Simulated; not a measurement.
Bk83+, configuration [Ne] 3s2 3p2. Calculated with a radial shooting solver on a logarithmic mesh with Libxc functionals: scalar-relativistic Kohn-Sham, PBEsol, spin-unpolarised, spherical densities, point nucleus.

Unscreened Slater integrals over Kohn-Sham orbitals (cm^-1).

integral     value
F0(3p,3p)  1515400
F2(3p,3p)   750940
F0(3p,3s)  1526700
G1(3p,3s)   991200
F0(3p,2p)  2007800
F2(3p,2p)   525320
G0(3p,2p)   214380
G2(3p,2p)   237560
F0(3p,2s)  1975200
G1(3p,2s)   172550
F0(3s,3s)  1542200
F0(3s,2p)  2007200
G1(3s,2p)   218250
F0(3s,2s)  1990400
G0(3s,2s)   178340
F0(2p,2p)  4057400
F2(2p,2p)  1902900
F0(2p,2s)  3897500
G1(2p,2s)  2283000
F0(2s,2s)  3811700

Derived for the open shells (J is the average intra-shell exchange parameter used in DFT+U). 3p: J = F2/5 = 150200 cm^-1.

The run behind this took 0.09 s (wall time) on one thread (processor not recorded).
